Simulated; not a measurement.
Gas-phase electronic energies from the program, PBE0-D4/def2-TZVP geometries. CCSD(T)/CBS adds triple-zeta CCSD(T) − MP2 to the extrapolated MP2 energy (def2 sets, frozen cores). This one scheme is used for every species. Functionals use def2-TZVPP. B3LYP here is the variant with VWN-RPA as its local correlation; programs differ in this. HSE06 is defined as in plane-wave codes. Elements past krypton have def2 core potentials. For Zr outer-core shells are correlated without core-valence functions, which leaves a few kJ/mol of doubt a bond.

`C#[C][Zr]([F])([F])[Cl]` + HCl → `C#[C][Zr]([F])([Cl])[Cl]` + H–F  (ligand exchange at a Zr–F bond)

| level | ΔE (kcal/mol) | difference from CCSD(T)/CBS |
| --- | --- | --- |
| BLYP-D4 | 6.1 | 3.1 |
| PBE0-D4 | 3.7 | 0.7 |
| HSE06-D4 | 3.5 | 0.5 |
| PBE-QIDH | 3.1 | 0.1 |
| revPBE | 6.2 | 3.2 |
| r2SCAN | 5.3 | 2.3 |
| B3LYP | 6.3 | 3.3 |
| r2SCANh | 4.8 | 1.8 |
| BHLYP | 5.3 | 2.3 |
| RPA@PBE/def2-TZVPP | 4.8 | 1.8 |
| CCSD(T)/def2-SVP | 7.3 | 4.3 |
| HF/def2-TZVPP | 4.9 | 1.9 |
| MP2/def2-TZVPP | 2.2 | -0.8 |
| SCS-MP2/def2-TZVPP | 3.8 | 0.8 |
| MP2/def2-QZVPP | 1.8 | -1.2 |
| CCSD/CBS(def2) | 3.6 | 0.6 |
| CCSD(T)/CBS | 3.0 | 0 |

Q: What do rigid-rotor, harmonic-oscillator terms from PBE0-D4/def2-TZVP frequencies (298.15 K, 1 bar) make of the CCSD(T)/CBS value? (Estimate.)

A: the program gave: ΔZPE = +1.1 kcal/mol, ΔH = +4.4 kcal/mol, ΔS = -1 J/(mol·K), ΔG = +4.5 kcal/mol.

Largest T1 diagnostic among the species: 0.017.

At CCSD(T), def2-SVP lies +4.3 kcal/mol from the extrapolated value and def2-TZVPP +0.8 kcal/mol. From r2SCAN to r2SCAN0 (25 % exact exchange), in def2-TZVPP and without D4, ΔE moves by −1.3 kcal/mol. In def2-TZVPP, CCSD(T) changes the Hartree–Fock value by −1.0 kcal/mol (the triples alone add −0.5 kcal/mol) and MP2 changes it by −2.7 kcal/mol.

CCSD(T)/CBS has its own doubt, a few kJ/mol and more with outer-core shells, so smaller differences from it don't rank the levels.

Wall-clock times of runs on species here (2 to 7 atoms): CCSD(T)/def2-QZVPP single point (2 runs), 0.75 to 0.95 s each on 2 threads; PBE0-D4/def2-TZVPP single point (4 runs), 0.15 to 4.4 s each on 2 to 4 threads; MP2/def2-QZVPP single point (2 runs), 13 to 18 s each on 4 threads; CCSD(T)/def2-TZVPP single point (4 runs), 0.25 s to 4.9 min each on 2 to 4 threads. They ran on Arm Neoverse V1 or Intel Xeon at 2.8 GHz (where recorded). Some hosts were shared, and the program was a development build.
